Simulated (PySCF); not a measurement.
## CH6F2Ge2O2

CH6F2Ge2O2 is a molecule drawn to mimic a surface site (built as: C site whose three back bonds go to OGeH3, OGeH3, F; end group F), neutral, singlet. The structure, one conformer, was relaxed in the gas phase by PBE0-D3(BJ)/def2-SVP. No frequency run checks that it is a minimum.

SMILES: FC(F)([O][GeH3])[O][GeH3]

```xyz
13

C    -0.928   -0.506   -0.144
O    -0.587   -0.891   -1.372
Ge    0.904   -0.223   -2.167
O    -0.002    0.311    0.407
Ge    0.012    0.680    2.189
F    -1.113   -1.596    0.653
F    -2.137    0.109   -0.166
H     2.141   -0.676   -1.381
H     0.785    1.302   -2.260
H     0.826   -0.892   -3.544
H     0.888    1.934    2.247
H    -1.432    0.938    2.633
H     0.653   -0.508    2.914
```
Atoms count from 1 in this order.

Shieldings: GIAO PBE0/pcSseg-1. Shifts are against computed references at the same level: C TMS (σ 184.4 ppm), H TMS (σ 31.27 ppm). Core levels by delta-SCF with SCAN, pcX-2 on the ionised atom and pcseg-1 elsewhere, spin-free X2C; from the vacuum level, for chosen atoms.

Q: Give the NMR and core-level values of the distinct atoms.

A: 
```json
{"atoms": "C1", "bonded to": "2 F + 2 O", "σ (ppm)": "56.8", "δ (ppm)": "127.6", "core level (eV)": "1s 298.04"}
{"atoms": "O2", "bonded to": "1 C + 1 Ge", "σ (ppm)": "231.6", "δ (ppm)": "-", "core level (eV)": "1s 538.47"}
{"atoms": "Ge3", "bonded to": "1 O + 3 H", "σ (ppm)": "1421.3", "δ (ppm)": "-", "core level (eV)": "-"}
{"atoms": "O4", "bonded to": "1 C + 1 Ge", "σ (ppm)": "224.7", "δ (ppm)": "-", "core level (eV)": "1s 538.66"}
{"atoms": "Ge5", "bonded to": "1 O + 3 H", "σ (ppm)": "1415.6", "δ (ppm)": "-", "core level (eV)": "-"}
{"atoms": "F6", "bonded to": "1 C", "σ (ppm)": "231.2", "δ (ppm)": "-", "core level (eV)": "1s 692.83"}
{"atoms": "F7", "bonded to": "1 C", "σ (ppm)": "236.1", "δ (ppm)": "-", "core level (eV)": "1s 692.78"}
{"atoms": "H8 H9 H10", "bonded to": "1 Ge", "σ (ppm)": "26.19", "δ (ppm)": "5.08", "core level (eV)": "-"}
{"atoms": "H11 H12 H13", "bonded to": "1 Ge", "σ (ppm)": "26.11", "δ (ppm)": "5.16", "core level (eV)": "-"}
```

Values are those of this one static structure, with the three H of a rotating XH3 group averaged; atoms that internal rotation interchanges would show their mean in an NMR spectrum.

Q: By CAM-B3LYP/def2-SVPD (TDDFT singlets, Tamm-Dancoff triplets, ionisation by delta-SCF), where does absorption start, and what does vertical ionisation take?

A: The first singlet with intensity lies at 7.66 eV (f 0.007); what lies below it is dark. The lowest singlet lies at 7.61 eV (f 0.001), the strongest of the first 6 at 8.50 eV (f 0.119), the lowest triplet at 7.19 eV; vertical ionisation takes 11.24 eV.

Shieldings and excitations lack spin-orbit coupling, which matters at and next to atoms heavier than Zn.

Time and hardware: 3 timed runs behind this (inputs of 13 atoms) needed 28 s to 5.1 min of wall time each, on one thread of Intel Xeon 6975P-C. Among them: PBE0/pcSseg-1 NMR shielding, 28 s; TDDFT CAM-B3LYP/def2-SVPD, 5.1 min. The times give a sense of scale, and aren't a controlled comparison. The hosts were shared, so the times are rough.
